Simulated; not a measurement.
HAl, SMILES `[AlH]` (charge 0, multiplicity 1).

Cartesian coordinates (Å):
SMILES: [AlH]
```xyz
2

Al     0.8310     0.0000     0.0000
H     -0.8310     0.0000     0.0000
```
Charge 0, spin multiplicity 1.

Question: Give the natural occupations of the active orbitals, the CASSCF energy and the corrected energy for frozen-core SC-NEVPT2@CASSCF(2e,2o)/cc-pVTZ // B3LYP-D3(BJ)/def2-TZVP run with an electronic-structure code.

Answer: 
```yaml
natural_occupations: 1.91, 0.09
CASSCF energy: -242.4796 Ha
corrected_energy: -242.5248 Ha
```
